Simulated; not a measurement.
Species: Md49+. Configuration: [Kr] 4d10 4f6. Method: non-relativistic Kohn-Sham, LB94 model potential, spin-polarised, spherical densities, point nucleus; open shells are filled with parallel spins first (spin-orbit coupling, left out, can overturn this in heavy ions); relativity is left out, which matters for an element this heavy; computed with a radial shooting solver on a logarithmic mesh with Libxc functionals.

Unscreened Slater integrals over Kohn-Sham orbitals (cm^-1). They are taken over the spin-up orbitals.

| integral | value |
|---|---|
| F0(4f,4f) | 746510 |
| F2(4f,4f) | 401030 |
| F4(4f,4f) | 263170 |
| F6(4f,4f) | 193030 |
| F0(4f,4d) | 699380 |
| F2(4f,4d) | 346660 |
| F4(4f,4d) | 224090 |
| G1(4f,4d) | 342280 |
| G3(4f,4d) | 239720 |
| G5(4f,4d) | 177200 |
| F0(4f,4p) | 682600 |
| F2(4f,4p) | 336740 |
| G2(4f,4p) | 245800 |
| G4(4f,4p) | 184650 |
| F0(4f,4s) | 677160 |
| G3(4f,4s) | 203310 |
| F0(4d,4d) | 672360 |
| F2(4d,4d) | 343950 |
| F4(4d,4d) | 234240 |
| F0(4d,4p) | 657730 |
| F2(4d,4p) | 337170 |
| G1(4d,4p) | 407690 |
| G3(4d,4p) | 264070 |
| F0(4d,4s) | 652650 |
| G2(4d,4s) | 309270 |
| F0(4p,4p) | 646400 |
| F2(4p,4p) | 338520 |
| F0(4p,4s) | 641740 |
| G1(4p,4s) | 432280 |
| F0(4s,4s) | 637650 |

Derived for the open shells (J is the average intra-shell exchange parameter used in DFT+U). 4f: F4/F2 = 0.656, F6/F2 = 0.481, J = (286 F2 + 195 F4 + 250 F6)/6435 = 33300 cm^-1.

Run time: the calculation behind this took 0.16 s (wall time) on one thread (processor not recorded).
